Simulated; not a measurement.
# Match the barriers

Saddle point of C2H10F2Si, closed shell (C₂H₈Si (C[SiH2]C) + HF + HF → C₂H₇FSi (C[SiH](C)F) + HF + H₂; bonds formed: Si1–F7, H2–H8, H6–F9; bonds broken: Si1–H2, H6–F7, H8–F9), PBE0-D4/def2-TZVP structure:

```tsv
atom	x (Å)	y (Å)	z (Å)
Si1	-0.3492	0.3118	-0.3436
H2	-0.1280	0.4576	1.3341
C3	-1.7614	-0.8071	0.2201
C4	0.9414	-0.7958	-1.0951
H5	-1.0609	1.3053	-1.1821
H6	1.5236	1.7403	0.7120
F7	0.9696	1.7943	-0.2741
H8	0.6803	0.7945	1.6172
F9	1.7552	1.4170	1.7785
H10	-2.5169	-0.2532	0.7835
H11	-2.2513	-1.2173	-0.6704
H12	-1.4160	-1.6400	0.8379
H13	0.4567	-1.6085	-1.6419
H14	1.6043	-0.2511	-1.7667
H15	1.5529	-1.2478	-0.3093
```

Program: an electronic-structure code. Basis: def2-TZVPP, with def2-QZVPP for the basis limit. Cores are frozen in the correlated methods. B3LYP uses VWN-RPA correlation. Extrapolation: Hartree–Fock as exp(−7.88 √X), correlation as X^−2.97. Four methods, as single points on the PBE0-D4 structures, gave these electronic barriers from the start structure: 1.198, 1.371, 1.466, 2.330 eV.

(1) The methods were, in alphabetical order, B3LYP-D4, BLYP-D4, HF, MP2. Which gave which? (A judgement: the text doesn't fix the answer.)

No T1 diagnostic of these runs exceeds 0.012.

Results:

(1) Computed: BLYP-D4 1.198; B3LYP-D4 1.371; MP2 1.466; HF 2.330 eV. For comparison, CCSD(T) at an estimated basis limit (MP2 extrapolated from triple and quadruple zeta, plus CCSD(T) − MP2 in triple zeta) gives 1.535 eV.

For scale, one of the runs: CCSD(T)/def2-TZVPP, 306 basis functions, launched by `dft run in.yaml --threads 8 --pin off --events-out ev --progress --plain --max-ram 19148MiB`. Time: 6.8 min of wall clock on 8 CPU threads of an Arm Neoverse N1; the host was shared. Peak host memory: 11 GiB.
